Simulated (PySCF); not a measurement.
## Spin-Hamiltonian simulation

Molecule: `OB1NN=Cc2ccccc21`, C$_{7}$H$_{7}$BN$_{2}$O.

Geometry (Å), atoms numbered from 1 in this order:
```xyz
18

O     2.3277   -1.8842   -0.6767
B     1.7039   -0.6948   -0.4245
N     2.5058    0.4864   -0.4644
N     2.0976    1.7422   -0.2439
C     0.8506    1.9336    0.0353
C    -0.1551    0.8990    0.1301
C    -1.4911    1.2189    0.4426
C    -2.4447    0.2197    0.5306
C    -2.0884   -1.1197    0.3096
C    -0.7753   -1.4421    0.0025
C     0.2155   -0.4495   -0.0935
H     1.7349   -2.6384   -0.6347
H     3.4974    0.4400   -0.6731
H     0.5611    2.9750    0.2101
H    -1.7672    2.2629    0.6144
H    -3.4797    0.4727    0.7733
H    -2.8461   -1.9036    0.3809
H    -0.5155   -2.4925   -0.1661
```

Method: J couplings at B3LYP/pcJ-1 (spin–dipole term only in couplings to heteroatoms), geometry: PBE0-D3(BJ)/def2-SVP, PBE0/pcSseg-1 with gauge-including orbitals, in PySCF (no solvent model, one conformer, non-relativistic Hamiltonian).

δ = σ(ref) − σ, references computed at the same level: TMS for ¹H.

Shifts (ppm): H14 7.97, H15 7.73, H16 7.81, H17 7.66, H18 7.80.
Couplings (Hz): H14–H15: -0.3; H14–H17: -0.3; H14–H18: 0.8; H15–H16: 8.9; H15–H17: 0.8; H15–H18: 0.8; H16–H17: 8.1; H16–H18: 0.9; H17–H18: 8.4.

The 5-spin Hamiltonian (Zeeman plus full scalar coupling among like nuclei) was diagonalised exactly; lines are Lorentzian, 1.0 Hz wide, and the maxima above 3 % are listed with the tallest set to 100.

(1) Give the ¹H peak list of this spin system at 200 MHz.

(2) And at 500 MHz?

(3) Among coupled protons with different shifts, which pair is furthest from first order, and how does the field change that?

Answers

(1) 
```json
{"Hz": "1594.2", "ppm": "7.971", "height": "100"}
{"Hz": "1572.4", "ppm": "7.862", "height": "10"}
{"Hz": "1571.2", "ppm": "7.856", "height": "10"}
{"Hz": "1565.0", "ppm": "7.825", "height": "40"}
{"Hz": "1563.8", "ppm": "7.819", "height": "45"}
{"Hz": "1562.4", "ppm": "7.812", "height": "34"}
{"Hz": "1555.6", "ppm": "7.778", "height": "87"}
{"Hz": "1549.1", "ppm": "7.745", "height": "67"}
{"Hz": "1541.5", "ppm": "7.707", "height": "23"}
{"Hz": "1540.8", "ppm": "7.704", "height": "22"}
{"Hz": "1539.4", "ppm": "7.697", "height": "47"}
{"Hz": "1537.9", "ppm": "7.690", "height": "30"}
{"Hz": "1531.9", "ppm": "7.659", "height": "32"}
{"Hz": "1528.9", "ppm": "7.644", "height": "9"}
{"Hz": "1523.7", "ppm": "7.618", "height": "12"}
{"Hz": "1522.3", "ppm": "7.612", "height": "11"}
```

(2) 
δ in ppm (height): 7.970 (100), 7.829 (17), 7.827 (18), 7.811 (61), 7.810 (77), 7.794 (71), 7.793 (66), 7.738 (54), 7.721 (36), 7.676 (30), 7.675 (29), 7.659 (47), 7.643 (19), 7.642 (18)

(3) H15 and H16: Δν/J is about 1.8 at 200 MHz (strongly coupled) and 4.5 at 500 MHz (intermediate, with clear roofing). J in Hz doesn't depend on the field, while Δν in Hz grows in proportion to it.

Exchangeable OH/NH protons stand at their gas-phase positions; hydrogen bonding in a real sample shifts them, mostly to higher δ. Unscaled 3J(H,H) at this level run about 10 % above measured values.

Wall-clock times with 18 atoms in the input: PBE0/pcSseg-1 NMR shielding, 38 s; B3LYP/pcJ-1 indirect spin-spin coupling, 2.2 min. They ran on one thread of Arm Neoverse V2. Each time covers all that its run computed. The hosts were shared, so the times are rough.
